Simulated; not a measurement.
`C=C1[SiH2][Te]1` → 2 C• + 4 H• + Si• + Te•  (atomization)

Isolated molecules relaxed with PBE0-D4/def2-TZVP; ΔE leaves out vibrations. CBS: MP2 limit from def2 TZ/QZ plus the TZ coupled-cluster correction, frozen cores. This one scheme is used for every species, atoms too. Functionals use def2-TZVPP. HSE06 is defined as in plane-wave codes. Open shells (•) are unrestricted, without spin–orbit coupling. Spin–orbit coupling would lower the free atoms: a little for C, Si; strongly for Te. def2 core potentials past Kr. For Te outer-core shells are correlated without core-valence functions, so the limit isn't a true one: a few kJ/mol of doubt a bond, and 10 to 20 or more in all where bonds break to atoms.

| level | ΔE (kcal/mol) |
| --- | --- |
| r2SCAN-D4 | 673.7 |
| CAM-B3LYP-D4 | 666.2 |
| ωB97X-V | 669.8 |
| r2SCAN | 672.5 |
| HSE06 | 670.6 |
| MP2/def2-SVP | 631.8 |
| MP2/def2-TZVPP | 663.7 |
| SCS-MP2/def2-TZVPP | 657.9 |

(1) What does CCSD(T)/CBS give? (An estimate is asked.)

Largest T1 diagnostic among the species: 0.014.

## Answers

(1) Computed: +672.8 kcal/mol. The listed levels differ from it by 0.9, -6.6, -3.0, -0.3, -2.2, -41.0, -9.1, -14.9 kcal/mol.

From PBE to PBE0 (25 % exact exchange), in def2-TZVPP and without D4, ΔE moves by −13.6 kcal/mol: exact exchange takes away binding that semilocal exchange gives to molecules. At CCSD(T), def2-SVP lies −48.9 kcal/mol from the extrapolated value and def2-TZVPP −22.2 kcal/mol: correlation converges slowly with the basis, and small sets miss more of it in the bonded molecule than in its fragments.

For atomizations the MP2-based limit and the directly extrapolated one differ by several kJ/mol either way, and by 10 to 25 for some Ge, Se and Sn compounds, so smaller differences from it don't rank the levels.

Wall times of runs on species here (8 atoms): CAM-B3LYP-D4/def2-TZVPP single point, 3.3 s; r2SCAN-D4/def2-TZVPP single point, 4.3 s; B3LYP-D4/def2-TZVPP single point, 4.8 s; wB97X-V/def2-TZVPP single point, 7.5 s; PBE0-D4/def2-TZVP relaxation, 27 s; PBE0-D4/def2-TZVP vibrational analysis, 2 min. They ran on 2 threads of AMD EPYC 9B14. The hosts were shared with other jobs. The program was a development build.
